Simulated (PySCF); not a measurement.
Isomers of C5H10O3, mass 118.063 u with the commonest isotopes. Theory: PBE0-D3(BJ)/def2-SVP geometry optimisation, gas phase (PySCF). One conformer each, none proved a minimum here; rigid rotors.

Question: Order these by radius of gyration √(Σ m r²/M), largest first.
A. `[CH3:1][O:2][C:3](=[O:4])[C@H:5]([CH3:6])[O:7][CH3:8]` with C1–O2–C3–O4 -1°, O2–C3–C5–C6 -64°, C3–C5–O7–C8 -72°
B. `[CH3:1][CH2:2][CH:3]1[O:4][CH2:5][O:6][CH2:7][O:8]1` with C1–C2–C3–O4 60°, C2–C3–O4–C5 176°, C3–O4–C5–O6 -57°, O4–C5–O6–C7 57°, C5–O6–C7–O8 -57°
C. `[CH3:1][O:2][CH:3]([O:4][CH3:5])[C:6]([CH3:7])=[O:8]` with C1–O2–C3–O4 -66°, O2–C3–O4–C5 158°, O2–C3–C6–C7 34°
D. `[CH3:1][CH2:2][O:3][C:4](=[O:5])[CH2:6][O:7][CH3:8]` with C1–C2–O3–C4 -179°, C2–O3–C4–O5 0°, O3–C4–C6–O7 -179°, C4–C6–O7–C8 -73° (ethyl methoxyacetate)
E. `[CH3:1][O:2][CH2:3][CH2:4][O:5][C:6]([CH3:7])=[O:8]` with C1–O2–C3–C4 84°, O2–C3–C4–O5 -175°, C3–C4–O5–C6 -84°, C4–O5–C6–C7 -177°

Answer: E (2.328 Å), D (2.276 Å), A (2.009 Å), C (1.951 Å), B (1.920 Å).

Question: Order these by rotational constant C, smallest first.
A. `[CH3:1][O:2][CH:3]([O:4][CH3:5])[C:6]([CH3:7])=[O:8]` with C1–O2–C3–O4 -66°, O2–C3–O4–C5 158°, O2–C3–C6–C7 34° (pyruvic aldehyde dimethyl acetal)
B. `[CH3:1][CH2:2][O:3][C:4](=[O:5])[CH2:6][O:7][CH3:8]` with C1–C2–O3–C4 -179°, C2–O3–C4–O5 0°, O3–C4–C6–O7 -179°, C4–C6–O7–C8 -73°
C. `[CH3:1][O:2][C:3](=[O:4])[C@H:5]([CH3:6])[O:7][CH3:8]` with C1–O2–C3–O4 -1°, O2–C3–C5–C6 -64°, C3–C5–O7–C8 -72° (methyl 2-methoxypropionate)
D. `[CH3:1][O:2][CH2:3][CH2:4][O:5][C:6]([CH3:7])=[O:8]` with C1–O2–C3–C4 84°, O2–C3–C4–O5 -175°, C3–C4–O5–C6 -84°, C4–O5–C6–C7 -177° (2-methoxyethyl acetate)
E. `[CH3:1][CH2:2][CH:3]1[O:4][CH2:5][O:6][CH2:7][O:8]1` with C1–C2–C3–O4 60°, C2–C3–O4–C5 176°, C3–O4–C5–O6 -57°, O4–C5–O6–C7 57°, C5–O6–C7–O8 -57°

Answer: D (817.3 MHz), B (854.2 MHz), C (1124 MHz), E (1200 MHz), A (1233 MHz).

Question: Order these by rotational constant A, largest first.
A. `[CH3:1][CH2:2][O:3][C:4](=[O:5])[CH2:6][O:7][CH3:8]` with C1–C2–O3–C4 -179°, C2–O3–C4–O5 0°, O3–C4–C6–O7 -179°, C4–C6–O7–C8 -73°
B. `[CH3:1][O:2][C:3](=[O:4])[C@H:5]([CH3:6])[O:7][CH3:8]` with C1–O2–C3–O4 -1°, O2–C3–C5–C6 -64°, C3–C5–O7–C8 -72°
C. `[CH3:1][O:2][CH:3]([O:4][CH3:5])[C:6]([CH3:7])=[O:8]` with C1–O2–C3–O4 -66°, O2–C3–O4–C5 158°, O2–C3–C6–C7 34° (pyruvic aldehyde dimethyl acetal)
D. `[CH3:1][CH2:2][CH:3]1[O:4][CH2:5][O:6][CH2:7][O:8]1` with C1–C2–C3–O4 60°, C2–C3–O4–C5 176°, C3–O4–C5–O6 -57°, O4–C5–O6–C7 57°, C5–O6–C7–O8 -57°

Answer: A (6273 MHz), D (4587 MHz), B (3403 MHz), C (2431 MHz).

```csv
SMILES,point group,Ia (u·Å²),Ib (u·Å²),Ic (u·Å²),κ,μa (D),μb (D),μc (D)
CCOC(=O)COC,C1,80.57,550.91,591.62,-0.98,1.74,1.13,1.34
COC(=O)[C@H](C)OC,C1,148.50,354.97,449.82,-0.74,1.36,0.75,1.72
COCCOC(C)=O,C1,79.74,581.16,618.37,-0.98,0.05,2.86,0.29
CCC1OCOCO1,C1,110.17,339.36,421.16,-0.83,0.22,0.08,1.74
COC(OC)C(C)=O,C1,207.87,280.70,409.86,-0.05,2.20,0.27,0.30
```

Cost: 5 timed runs behind this (PBE0-D3(BJ)/def2-SVP geometry optimisation; inputs of 18 atoms) took 50 s to 2.6 min of wall time each (median 2.1 min), on one thread of various Arm Neoverse and Intel Xeon processors (where recorded). Some hosts were shared with other jobs.
